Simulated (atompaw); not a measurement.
How hard is this Sm (Z = 62) PAW (atompaw) potential?

atompaw 4.2.0.5 input, output lines left out:

```
Sm 62
LDA-PW scalarrelativistic loggrid 2001 logderivrange -5 5 251
6 6 5 4 0 0
6 1 0
5 2 1
4 3 5
0 0 0
c
c
c
c
v
v
c
c
c
v
v
c
c
v
c
2
2.85 2.15 2.50 1.75
n
n
y
2.7
n
custom rrkj gramschmidtortho besselshape
bessel
2.25
2.85
2.35
2.85
2.55
2.85
```

The pseudo-atom Hamiltonian at the reference potential is diagonalised in spherical Bessel functions j_l(qr) that vanish at 20 bohr, with q² up to the cutoff. All-electron valence levels (Ry): 5s -3.4432, 6s -0.3041, 5p -1.9175, 6p -0.1027, 5d -0.2123.

Question: How do the lowest levels (Ry) of each channel move with the cutoff, and are there ghosts?

Answer:

| cutoff (Ry) | s #1 | s #2 | p #1 | p #2 | p #3 | d #1 | f #1 | f #2 | Σ f·Δε (mRy) |
| --- | --- | --- | --- | --- | --- | --- | --- | --- | --- |
| 8 | -3.4297 | -0.3039 | -1.8927 | -0.0762 | 0.0560 | -0.1553 | 0.0970 | 0.2033 | 233.2 |
| 10 | -3.4413 | -0.3040 | -1.9056 | -0.0825 | 0.0538 | -0.1959 | 0.0970 | 0.2033 | 91.9 |
| 12 | -3.4428 | -0.3040 | -1.9135 | -0.0917 | 0.0507 | -0.2087 | 0.0970 | 0.2033 | 28.3 |
| 15 | -3.4428 | -0.3040 | -1.9170 | -0.1016 | 0.0476 | -0.2118 | 0.0970 | 0.2033 | 4.2 |
| 21 | -3.4432 | -0.3041 | -1.9172 | -0.1023 | 0.0473 | -0.2122 | 0.0970 | 0.2033 | 2.0 |
| 25 | -3.4432 | -0.3041 | -1.9174 | -0.1026 | 0.0473 | -0.2123 | 0.0970 | 0.2033 | 0.6 |
| 30 | -3.4432 | -0.3041 | -1.9174 | -0.1026 | 0.0473 | -0.2123 | 0.0970 | 0.2033 | 0.3 |
| 35 | -3.4432 | -0.3041 | -1.9175 | -0.1026 | 0.0473 | -0.2123 | 0.0970 | 0.2033 | 0.2 |
| 400 | -3.4432 | -0.3041 | -1.9175 | -0.1027 | 0.0472 | -0.2123 | 0.0970 | 0.2033 | 0.0 |

Result: no extra level below or beside the all-electron valence levels (s, p, d, f tested); 10 mRy is reached at 15 Ry and 1 mRy at 25 Ry.

The atompaw run behind this took 17 s of wall time on one thread (processor not recorded).
